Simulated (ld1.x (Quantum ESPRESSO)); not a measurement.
**Bk: excitation energies, all-electron against TM**

berkelium (Bk), norm-conserving Troullier–Martins (Kleinman–Bylander form), made with ld1.x (Quantum ESPRESSO) 7.5 (LDA (PZ), scalar-relativistic). Core [Rn], reference 5f9 6d0 7s2 7p0. Waves: 7p (bound, empty): rc 3.85 bohr; 6d (bound, empty): rc 2.60 bohr; 5f (bound): rc 1.55 bohr; 7s (bound): rc 2.45 bohr. Local part: the s channel. Core correction: a·sin(br)/r model core inside 1.35 bohr.

Energies are relative to the spin-unpolarised reference configuration 5f9 6d0 7s2 7p0; without spin polarisation the order of configurations can differ from experiment. Spin-polarised rows fill each open shell by Hund’s rule, majority spin first.

```csv
valence configuration,charge,ΔE all-electron (eV),error AE − PS (meV)
5f9 6d0 7s1 7p0,+1,6.789,-11
5f9 6d0 7s0 7p0,+2,19.232,-88
5f8 6d0 7s0 7p0,+3,44.083,-1506
5f9 6d0 7s1.5 7p0,+0.5,2.717,-3.0
5f10 6d0 7s0 7p0,+1,7.565,-623
5f9 6d0.5 7s1.5 7p0,0,1.535,-2.7
5f8 6d0 7s2 7p0,+1,9.504,-413
5f9 6d0 7s2 7p0 (spin-polarised),0,-3.055,+1401
5f9 6d0 7s1 7p0 (spin-polarised),+1,3.401,+1400
```

Levels in the configuration 5f9 6d0 7s2 7p0 (spin-polarised):

```
  level  all-electron (eV)  pseudo (eV)
  5f up             -4.727       -5.128
  7s up             -4.253       -4.260
5f down             -2.285       -1.558
7s down             -4.009       -4.013
```

These tests converged, but a pseudo level misses the all-electron one widely, so the file describes the atom poorly there or has found another state: 5f8 6d0 7s0 7p0: 5f by 2.8 eV (a node warning on the way).

Cost: the calculation behind this took 3.1 s on one thread (processor not recorded).
